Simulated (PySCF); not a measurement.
Ranking problems on computed properties.

Species are written as SMILES; each is one conformer at its optimised geometry, gas phase, non-relativistic unless stated. Electronic properties by PySCF.

The conformers computed, where there is a choice (atom-mapped SMILES and torsion angles):
- `[F:1][C:2]([F:3])=[C:4]([F:5])[CH2:6][CH:7]=[S:8]`: C2–C4–C6–C7 -110°, C4–C6–C7–S8 133°
- `[CH3:1][S:2][c:3]1[n:4][cH:5][n:6][s:7]1`: C1–S2–C3–N4 0°
- `[CH2:1]=[C:2]([C:3]#[C:4][CH3:5])[CH2:6][OH:7]`: C1–C2–C6–O7 -12°, H–O7–C6–C2 -57°
- `[NH2:1][SiH2:2][Si@@H:3]([PH2:4])[C:5]([F:6])([F:7])[F:8]`: N1–Si2–Si3–P4 179°, Si2–Si3–C5–F6 49°, H–N1–Si2–Si3 48°, H–N1–Si2–Si3 -170°, H–P4–Si3–Si2 43°, H–P4–Si3–Si2 -50°
- `[CH3:1][CH2:2][NH:3][NH2:4]`: C1–C2–N3–N4 70°, H–N4–N3–C2 -79°, H–N4–N3–C2 40°
- `[SiH3:1][O:2][c:3]1[cH:4][cH:5][cH:6][s:7]1`: Si1–O2–C3–C4 -174°
- `[CH3:1][C:2](=[C:3]=[S:4])[C:5]([F:6])([F:7])[F:8]`: C1–C2–C5–F6 59°

**Question.** Rank by lowest singlet excitation, lowest first (TDDFT PBE0/def2-SVPD at GFN2-xTB geometries).
A. `CC(F)F`
B. `C(C(CO)=C)#CC`
C. `N[SiH2][Si@@H](P)C(F)(F)F`
D. `FC(F)=C(F)CC=S`
E. `CSc1ncns1`
F. `CC1=CCCC1=O`

**Answer.** D (2.40 eV), F (3.90 eV), E (4.83 eV), B (5.29 eV), C (5.57 eV), A (9.25 eV).

**Question.** By how much do the two ends of that ranking differ?

**Answer.** By 6.85 eV, between `CC(F)F` and `FC(F)=C(F)CC=S`.

**Question.** Rank by static isotropic polarisability, lowest first (PBE0/def2-SVPD at GFN2-xTB geometries).
A. `CC(F)F`
B. `CSc1ncns1`
C. `C=C(C#CC)CO`
D. `CC1=CCCC1=O`
E. `N[SiH2][Si@@H](P)C(F)(F)F`

**Answer.** A (28.9 au), D (71.6 au), C (80.7 au), B (86.9 au), E (107.0 au).

**Question.** Rank by dipole moment, lowest first (PBE0/def2-SVPD at GFN2-xTB geometries).
A. `N[SiH2][Si@@H](P)C(F)(F)F`
B. `C=C(C#CC)CO`
C. `CC1=CCCC1=O`
D. `FC(F)=C(F)CC=S`
E. `CC(F)F`

**Answer.** D (1.49 D), B (2.15 D), E (2.30 D), A (2.99 D), C (3.65 D).

**Question.** Rank by HOMO energy, highest first (PBE0/def2-SVPD at GFN2-xTB geometries).
A. `n1cnc(s1)SC`
B. `N[SiH2][Si@@H](P)C(F)(F)F`
C. `CC(F)F`
D. `CC1=CCCC1=O`

**Answer.** A (-6.88 eV), D (-7.10 eV), B (-7.50 eV), C (-9.75 eV).

**Question.** Give the two extremes of that set in hartree.

**Answer.** `CC(F)F`: -0.358 Eh; `CSc1ncns1`: -0.253 Eh.

**Question.** Rank by smallest rotational constant, lowest first (GFN2-xTB).
A. `O([SiH3])c1cccs1` (C4H6OSSi)
B. `CC(=C=S)C(F)(F)F` (C4H3F3S)
C. `CCNN` (C2H8N2)
D. `FC(F)=C(F)CC=S` (C4H3F3S)

**Answer.** D (0.718 GHz), B (0.907 GHz), A (0.986 GHz), C (4.463 GHz).

**Question.** Rank by electronic spatial extent ⟨r²⟩ about the centre of nuclear charge, lowest first (PBE0/def2-SVPD at GFN2-xTB geometries).
A. `N[SiH2][Si@@H](P)C(F)(F)F`
B. `CC(F)F`
C. `C=C(C#CC)CO`
D. `CC1=CCCC1=O`
E. `FC(F)=C(F)CC=S`
F. `CSC1=NC=NS1`

**Answer.** B (257 bohr²), D (722 bohr²), F (1047 bohr²), C (1114 bohr²), E (1415 bohr²), A (1800 bohr²).

Cost: 9 timed runs behind this (inputs of 8 to 15 atoms) took 6.4 to 56 s of wall time each (median 28 s), on one thread of Arm Neoverse V1 or Intel Xeon Platinum 8488C (where recorded). Some hosts were shared, so the times are rough.
